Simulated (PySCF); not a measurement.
**NMR parameters of InMe2(guanMe)**

InMe2(guanMe), C7H18InN3.

Bonds: In1-C2, In1-C6, In1-N10, In1-N16, N10-C11, N10-C12, C12-N13, C12-N16, N13-C14, N13-C15, N16-C17. C2 carries H3, H4, H5; C6 carries H7, H8, H9; C11 carries H18, H19, H20; C14 carries H21, H22, H23; C15 carries H24, H25, H26; C17 carries H27, H28, H29.

GIAO calculations in PySCF 2.14.0 with density-fitted response routines on the PBE0-D3(BJ)/def2-SVP structure: isolated species, scalar relativity only through the core potential, equivalent atoms averaged; basis pcSseg-1 (def2-TZVP on In).

Task: Give the isotropic shieldings (ppm) with KT2, PBE0.

Result: 
```tsv
atoms	environment	KT2	PBE0
N10/N16	nitrogen bonded to 2 C, In	132.0	134.2
N13	nitrogen bonded to 3 C	192.1	197.2
C12	carbon bonded to 3 N	19.3	8.6
C14/C15	carbon bonded to N, 3 H	143.3	145.3
C11/C17	carbon bonded to N, 3 H	145.8	148.0
C2/C6	carbon bonded to In, 3 H	192.1	195.8
H21/H22/H23/H24/H25/H26	hydrogen on a carbon bonded to N	28.33	28.52
H18/H19/H20/H27/H28/H29	hydrogen on a carbon bonded to N	28.42	28.63
H3/H4/H5/H7/H8/H9	hydrogen on a carbon bonded to In	31.29	31.47
HOMO–LUMO gap (eV)	–	4.46	6.41
```

Task: And the chemical shifts, against references computed in the same way?

Result: 
| atoms | nucleus, reference | KT2 | PBE0 |
| --- | --- | --- | --- |
| N10/N16 | 15N, NH3 | 132.3 | 131.5 |
| N13 | 15N, NH3 | 72.2 | 68.5 |
| C12 | 13C, TMS | 164.0 | 175.8 |
| C14/C15 | 13C, TMS | 39.9 | 39.1 |
| C11/C17 | 13C, TMS | 37.5 | 36.4 |
| C2/C6 | 13C, TMS | -8.9 | -11.4 |
| H21/H22/H23/H24/H25/H26 | 1H, TMS | 2.85 | 2.75 |
| H18/H19/H20/H27/H28/H29 | 1H, TMS | 2.76 | 2.63 |
| H3/H4/H5/H7/H8/H9 | 1H, TMS | -0.11 | -0.20 |

Task: Which part of the shielding of N10/N16 depends on the functional?

Result: Diamagnetic: KT2 337, PBE0 337 ppm; paramagnetic: KT2 -205, PBE0 -202 ppm. The diamagnetic part, set mainly by inner electrons, hardly moves; the paramagnetic part goes with low-lying magnetically allowed excitations and carries the spread.

In is described by an effective core potential, so it has no shielding of its own here; spin–orbit effects on the atoms bonded to it, which can be large, are absent, and the values of these neighbours are rough. Experimental scales use liquid or dissolved standards, which lie at an offset from isolated NH3 (liquid NH3: subtract about 20 ppm).

Wall times with 29 atoms in the input: PBE0/pcSseg-1 In:def2-TZVP NMR shielding, 1.7 min; KT2/pcSseg-1 In:def2-TZVP NMR shielding, 1.8 min. They ran on 2 threads of Intel Xeon Platinum 8259CL. This isn't a like-for-like benchmark. The hosts were shared, so the times are rough.
